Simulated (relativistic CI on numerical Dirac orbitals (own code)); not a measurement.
Calculated at this level of theory: Dirac-Coulomb-Breit CI, separate exchange-only KLI orbitals for each configuration, QED by a radiative potential, unscaled Slater integrals (own radial code, finite nucleus).

The strongest absorption lines from the ground level of an ion, among the configurations computed and to levels below about 44600 eV (vacuum wavelength in Å, gf): 0.3055 (0.2), 0.3761 (0.084), 0.3762 (0.092), 0.3795 (0.79), 0.4136 (0.12), 0.4154 (0.37), 1.1394 (0.4), 1.1400 (0.77).

Q: Which ion is it?
A. Ds CIV
B. Md XCVII
C. Ds CVIII
D. Ds CVI

A: D. Ds CVI has 5 electrons and the ground level 2s2 2p 2P°_1/2; the strongest line goes to 2s2 3d 2D_3/2. The pattern of lines fixes the number of electrons, and along that sequence the line energies rise steadily with the charge (about as its square where n changes within one kind of shell, about linearly where n is kept but much faster in heavy ions where fine structure, which grows about as Z⁴, sets the gap, and irregularly where shells cross), which fixes Z. Configurations outside the model, such as inner-shell arrays, can give stronger lines. At this charge energies of transitions that change n are usually good to better than 1 %, and those within a shell (Δn = 0) to a few per cent.

LS names give the leading component of a level, which can be under half, so a name can repeat, a term be missing and a line seem to break the LS rules.

Cost: the calculation behind this took 0.42 s (wall time) on one thread (processor not recorded).
